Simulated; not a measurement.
These are the eigenvalues of the occupied orbitals of an atom or ion with whole-number occupations (eV). All-electron calculation, scalar-relativistic Kohn-Sham, r2SCAN, spin-polarised, spherical densities, finite nucleus; meta-GGA in the generalised Kohn-Sham scheme; Fermi nuclear charge, rms radius of each element as measured or else 0.836 A^(1/3) + 0.57 fm. Program: a radial shooting solver on a logarithmic mesh with Libxc functionals.

orbital  eigenvalue
1s up     -142038.8
1s down   -142038.8
2s up     -29717.42
2s down   -29712.77
2p up     -24554.01
2p down   -24549.98
3s up     -9781.703
3s down   -9780.643
3p up     -8358.056
3p down   -8356.701
3d up     -7281.722
3d down   -7278.435
4s up     -4401.363
4s down   -4391.811
4p up     -3891.213
4p down   -3881.942
4d up     -3461.844
4d down   -3452.378

Which element is it, and in what charge state? The configuration may be excited. Open shells, if any, are filled with parallel spins first.

Answer. Z = 99, einsteinium, charge +55: Es55+ in [Kr] 4d8. The list shows which subshells hold electrons but not how many an open one holds; the 1s level, -5219.8 hartree, gives Z - s = 102.2 by -(Z - s)^2/2, which with screening and relativity narrows Z to a few neighbours, and the depths of the outer levels then fix element, charge and occupations together.

Run time: the calculation behind this took 0.19 s of wall time on one thread (processor not recorded).
